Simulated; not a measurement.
Valence configurations of Bk+ (all share [Rn]). Calculated with a radial shooting solver on a logarithmic mesh with Libxc functionals: Dirac Kohn-Sham, PBE, spin-unpolarised, spherical densities, finite nucleus; open shells fill j = l - 1/2 first; Fermi nuclear charge, rms radius 5.82 fm (estimated from 0.836 A^(1/3) + 0.57 fm). Energies are relative to 5f9 7s1; eigenvalues in eV.

| valence | E (eV) | e(5f5/2) | e(5f7/2) | e(6d3/2) | e(7p1/2) | e(7s1/2) |
|---|---|---|---|---|---|---|
| 5f9 7s1 | 0.000 | -10.551 | -9.103 | - | - | -9.224 |
| 5f9 7s0.5 7p0.5 | 1.679 | -11.102 | -9.652 | - | -6.183 | -9.559 |
| 5f8 6d1 7s1 | 3.406 | -14.289 | -12.748 | -8.093 | - | -9.926 |
| 5f9 6d1 | 2.420 | -9.382 | -7.941 | -6.158 | - | - |
| 5f8 7s2 | 1.714 | -15.828 | -14.279 | - | - | -10.616 |
| 5f8 6d1.5 7s0.5 | 4.356 | -13.579 | -12.042 | -7.641 | - | -9.604 |
| 5f6 6d1 7s1 7p2 | 26.670 | -27.882 | - | -14.143 | -8.962 | -13.573 |
| 5f9 6d0.5 7s0.5 | 1.186 | -9.939 | -8.495 | -6.510 | - | -8.932 |
| 5f8 7s1 7p1 | 5.531 | -16.883 | -15.331 | - | -7.365 | -11.218 |
| 5f8.5 7s0.5 7p1 | 3.977 | -14.179 | -12.677 | - | -6.921 | -10.550 |

NIST lists [Rn] 5f9 7s1 as the ground configuration; this level of theory agrees among the configurations tried. The energies are those of spherical spin-averaged densities, not of single terms.

Time and hardware: 10 timed runs behind this took 0.19 to 0.22 s of wall time each (median 0.21 s), on one thread (processor not recorded).
